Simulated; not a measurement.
Reactions of C$_{3}$H$_{9}$BO (`BC(C)CO`).

Program: an electronic-structure code. Geometries: PBE0-D4/def2-TZVP. ΔE: electronic, gas phase. CCSD(T)/CBS adds triple-zeta CCSD(T) − MP2 to the extrapolated MP2 energy (def2 sets, frozen cores). This one scheme is used for every species. DFT in def2-TZVPP. B3LYP here is the variant with VWN-RPA as its local correlation; programs differ in this. For Ge outer-core shells are correlated without core-valence functions, which leaves a few kJ/mol of doubt a bond. Scalar relativity is left out up to krypton. One conformer a species, not always the lowest. Close contacts that the SMILES don't draw, and that count in the energies: O···B 1.76 Å in `BC(C)CO`; O···B 1.67 Å in `BC(O)CC`; Cl···B 2.13 Å in `BC(C)Cl`.

```tsv
reaction	PBE0-D4 (kJ/mol)	HF/CBS(def2) (kJ/mol)	ωB97X-V (kJ/mol)	B3LYP-D4 (kJ/mol)
`BC(C)CO` → `CBOCC`	-197	-237	-199	-213
`BC(C)CO` + H₂O → `CC(O)CO` + BH₃	79	21	65	62
`BC(C)CO` + BH₃ → `BCC(B)C` + H₂O	-113	-56	-90	-93
`BC(C)CO` → `BC(O)CC`	-5	-6	-5	-9
`BC(C)CO` + HCl → `BC(C)Cl` + CH₃OH	16	1	21	8
`BC(C)CO` + `C=C=N` → `BC(C)N=C=C` + CH₃OH	38	-2	35	23
`BC(C)CO` → `CB(C)CO`	-91	-109	-87	-99
`BC(C)CO` + `S[SiH2][GeH3]` → `CS[SiH2][GeH3]` + `BCCO`	16	-16	15	5
`BC(C)CO` + `NCS` → `BSCN` + `CCCO`	-104	-129	-102	-112
`BC(C)CO` → `BOC(C)C`	-157	-200	-163	-176
```

Problem. Give the CCSD(T)/CBS values in the same order. (Best estimate.)

Solution. Computed: -201, 72, -108, -7, 17, 32, -89, 13, -106, -167 kJ/mol.

Largest T1 diagnostic: 0.015, for `C=C=N`.

Wall-clock times of runs on species here (2 to 15 atoms): PBE0-D4/def2-TZVPP single point (20 runs), 0.2 to 8.5 s each; wB97X-V/def2-TZVPP single point (20 runs), 0.5 to 21 s each; PBE0-D4/def2-TZVP relaxation (20 runs), 0.65 s to 1.7 min each; CCSD(T)/def2-TZVPP single point (20 runs), 0.25 s to 14 min each. They ran on 2 to 4 threads of various Arm Neoverse and Intel Xeon processors (where recorded). Some hosts were shared, and the program was a development build.
